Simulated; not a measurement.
Species: BNH$_{6}$, charge 0, singlet. BNH6 (SMILES B.N).
B3LYP-D3(BJ)/def2-TZVP minimum from the program:
```
N
H 1 1.0159
H 1 1.0159 2 107.96
H 1 1.0159 2 107.96 3 -116.47
B 1 1.6582 2 110.95 3 121.77
H 5 1.2082 1 104.94 2 -60.00
H 5 1.2082 6 113.60 1 -114.06
H 5 1.2082 6 113.60 7 -131.87
```
Charge 0, spin multiplicity 1.

Total energies in hartree. Radicals and triplets start from unrestricted determinants; spin-orbit coupling is neglected. Correlated methods leave the cores frozen. No relativity. Where a partner has so few electrons that a lower coupled-cluster level is exact, that level stands in.

| species | HF/cc-pVTZ | CCSD(T)/cc-pVTZ | HF/cc-pVQZ | CCSD(T)/cc-pVQZ | CCSDT(Q)/cc-pVTZ |
|---|---|---|---|---|---|
| 1: BNH6 (SMILES B.N) | -82.65275 | -83.06350 | -82.65868 | -83.08930 | -83.06449 |
| 2: B (doublet) | -24.53207 | -24.59810 | -24.53297 | -24.60084 | -24.59852 |
| 3: H (doublet) | -0.49981 | -0.49981 | -0.49995 | -0.49995 | -0.49981 |
| 4: N (quartet) | -54.40069 | -54.51471 | -54.40372 | -54.52482 | -54.51507 |

Question: Work out the atomisation energy (electronic, to ground-state atoms) in kcal/mol: take Hartree-Fock from cc-pVQZ, extrapolate the CCSD(T) correlation energy as X^-3 (X = 3, 4), and add CCSDT(Q) - CCSD(T) in cc-pVTZ. 1 hartree = 627.51 kcal/mol.

Answer: 
Species 1: correlation (64·(-0.43062) - 27·(-0.41075))/37 = -0.44512; step -0.00099; E1 = -82.65868 + (-0.44512) + (-0.00099) = -83.10479
Species 2: correlation (64·(-0.06787) - 27·(-0.06603))/37 = -0.06921; step -0.00042; E2 = -24.53297 + (-0.06921) + (-0.00042) = -24.60260
Species 3: correlation (64·(0.00000) - 27·(0.00000))/37 = 0.00000; step +0.00000; E3 = -0.49995 + (0.00000) + (+0.00000) = -0.49995
Species 4: correlation (64·(-0.12110) - 27·(-0.11402))/37 = -0.12627; step -0.00036; E4 = -54.40372 + (-0.12627) + (-0.00036) = -54.53035
-1·E1 +1·E2 +6·E3 +1·E4 = 0.97214 hartree = 610.0 kcal/mol.
